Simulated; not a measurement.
C2H5BS (`BSC=C`). Total charge 0; spin multiplicity 1. The structure was optimised at the PBE0-D4/def2-TZVP level. It is one conformer, not always the lowest.

```xyz
9

B    -1.585   -1.367    0.251
S    -0.021   -0.835    0.844
C     0.425    0.503   -0.202
C     1.565    1.164   -0.060
H    -2.100   -0.827   -0.679
H    -2.079   -2.284    0.830
H    -0.298    0.750   -0.972
H     2.284    0.912    0.711
H     1.809    1.985   -0.723
```

What is the dipole moment at r2SCAN/def2-TZVPP? (An estimate is asked.)

The calculation gave: 1.33 D, with components (0.57, 1.02, -0.63) D in this frame, pointing from negative to positive charge.

And with PBE, B3LYP, ωB97M-V? (An estimate is asked.)

Computed: PBE 1.37 D, B3LYP 1.28 D, ωB97M-V 1.26 D.

Give the Mulliken charges with r2SCAN, ωB97M-V, PBE in def2-TZVPP. (Estimate.)

The calculation gave: 
| atom | r2SCAN | ωB97M-V | PBE |
| --- | --- | --- | --- |
| B1 | -0.07 | -0.21 | -0.09 |
| S2 | -0.01 | 0.02 | -0.01 |
| C3 | -0.02 | -0.07 | -0.04 |
| C4 | -0.20 | -0.22 | -0.20 |
| H5 | 0.01 | 0.07 | 0.02 |
| H6 | 0.01 | 0.08 | 0.03 |
| H7 | 0.10 | 0.11 | 0.10 |
| H8 | 0.08 | 0.10 | 0.09 |
| H9 | 0.09 | 0.11 | 0.11 |

B3LYP here is the variant with VWN-RPA as its local correlation; programs differ in this.

Wall times of runs on this molecule (9 atoms): PBE0-D4/def2-TZVPP single point, 2.6 s; B97M-V/def2-TZVPP single point, 7 s; wB97M-V/def2-TZVPP single point, 9 s; PBE0-D4/def2-TZVP relaxation, 20 s; PBE0-D4/def2-TZVP vibrational analysis, 1.8 min. They ran on 2 threads of AMD EPYC 7B13. The hosts were shared, and the program was a development build.
